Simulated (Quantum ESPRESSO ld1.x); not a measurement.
The californium ion Cf82+, configuration [Ne] 3s2 3p4. Method: scalar-relativistic Kohn-Sham, revPBE, spin-unpolarised, spherical densities, point nucleus; computed with ld1.x of Quantum ESPRESSO 7.5.

Normalised radial functions P(r) = r R(r), r in bohr:

```
   r/bohr * 2s (the largest magnitude, 4.53, reaches the edge; | marks zero)
0.0008753                             |       *
 0.001205                             |        *
  0.00166                             |          *
 0.002286                             |            *
 0.003148                             |             *
 0.004335                             |              *
  0.00597                             |              *
 0.008222                             |           *
  0.01132                             |      *
  0.01559                            *|
  0.02147                 *           |
  0.02957       *                     |
  0.04072  *                          |
  0.05608    *                        |
  0.07723             *               |
   0.1064                      *      |
   0.1465                           * |
   0.2017                             *
   0.2778                             *
   0.3825                             *
```

2s: eigenvalue -33631 eV, 1 radial node at r = 0.0149 bohr, <r> = 0.0515 bohr, 90 % of the charge inside 0.0805 bohr.

Timing: the calculation behind this took 0.76 s of wall time on one thread of Intel Xeon at 2.6 GHz. The host was shared with other jobs, which can slow a run.
